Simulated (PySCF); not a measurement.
Work out the structure from these simulated measurements.

Formula: C3H2BrNO.

| Item | Value |
| --- | --- |
| 13C NMR | chemical shifts (computed TMS as zero) by class: 153.4 (1 C), 142.6 (1 C), 139.1 (1 C) ppm [GIAO PBE0/pcSseg-1] |
| Rotational structure | rotational constants A, B, C: 9.864, 1.315, 1.160 GHz [PBE0-D3(BJ)/def2-SVP] |
| Valence photoelectron | vertical ionisation energy: 9.41 eV [ΔSCF wB97X-D/def2-SVPD] |
| Polarisability | 62.8 au [wB97X-D/def2-SVPD] |
| Dipole | 2.19 D [wB97X-D/def2-SVPD] |
| 1H NMR | chemical shifts (computed TMS as zero) by class: 7.64 (1 H), 7.57 (1 H) ppm [GIAO PBE0/pcSseg-1] |
| UV, first state | lowest singlet excitation: 6.01 eV (206 nm, f = 0.000) [TDDFT wB97X-D/def2-SVPD] |
| Couplings | largest of the computed one-bond spin–spin couplings (means over like bonds): 13C–1H +246.3, 13C–1H +227.3, 13C–13C +91.8, 17O–13C +34.3, 17O–13C +25.2, 15N–13C +4.4, 15N–13C +1.2 Hz [B3LYP/pcJ-1 (pcSseg-1 on Br)] |

The electronic properties come from PySCF, for the isolated species, density fitting. Levels stand in brackets. Geometry: PBE0-D3(BJ)/def2-SVP; no solvent, vibrations or thermal averaging. The calculation is non-relativistic and has no spin–orbit coupling, an omission that weighs most on bromine. Each NMR value is the plain mean over a class of atoms that symmetry, rotation or inversion makes alike.

**Question.** Propose a structure and show how it fits.

**Answer.** Numbering: `[Br:1][c:2]1[cH:3][o:4][cH:5][n:6]1`. Its formula, C3H2BrNO, gives 3 degrees of unsaturation: 1 ring and 2 π bonds in the structure found (Kekulé form). 3 carbons fall into 3 classes; from least to most shielded: aromatic CH next to a ring nitrogen [C5] (153.4 ppm), aromatic CH next to a ring oxygen [C3] (142.6 ppm), aromatic C–Br carbon [C2] (139.1 ppm). Hydrogen classes from least to most shielded: 1 H on an aromatic CH next to a ring oxygen, C3 (7.64 ppm), 1 H on an aromatic CH next to a ring nitrogen, C5 (7.57 ppm). The couplings run between: +246.3 Hz, aromatic CH next to a ring nitrogen [C5] and its hydrogen; +227.3 Hz, aromatic CH next to a ring oxygen [C3] and its hydrogen; +91.8 Hz, aromatic C–Br carbon [C2] and aromatic CH next to a ring oxygen [C3]; +34.3 Hz, furan-type oxygen [O4] and aromatic CH next to a ring nitrogen [C5]; +25.2 Hz, furan-type oxygen [O4] and aromatic CH next to a ring oxygen [C3]; +4.4 Hz, pyridine-type nitrogen [N6] and aromatic C–Br carbon [C2]; +1.2 Hz, pyridine-type nitrogen [N6] and aromatic CH next to a ring nitrogen [C5]. The first electron is taken from the HOMO, whose largest Löwdin shares are 0.30 on the aryl bromine, 0.25 on the aromatic CH next to a ring oxygen, 0.20 on the aromatic C–Br carbon and 0.11 on the aromatic CH next to a ring nitrogen. The optimised geometry has point group Cs and is an asymmetric top. Structure: `Brc1cocn1`. Computed isomers that give other values at the same levels: `Brc1ccno1` (13C chemical shifts (computed TMS as zero) by class: 163.5 (1 C), 155.3 (1 C), 110.8 (1 C) ppm); `Brc1ncco1` (smallest rotational constant: 1.223 GHz; this holds for the one conformer computed). The assignments are read from this structure; whether some other isomer fits the data as well wasn't checked. NMR values of atoms bound to Br lack the spin–orbit term that these neighbours bring.

Run times: 6 timed runs behind this (inputs of 8 atoms) needed 11 to 36 s of wall time each (median 28 s), on one thread of Arm Neoverse V1 (where recorded). For example: PBE0/pcSseg-1 NMR shielding (2 runs), 11 to 12 s each; PBE0-D3(BJ)/def2-SVP geometry optimisation (2 runs), 23 to 32 s each; TDDFT wB97X-D/def2-SVPD, 35 s. The times give a sense of scale, and aren't a controlled comparison. Some hosts were shared with other jobs, which can slow a run.
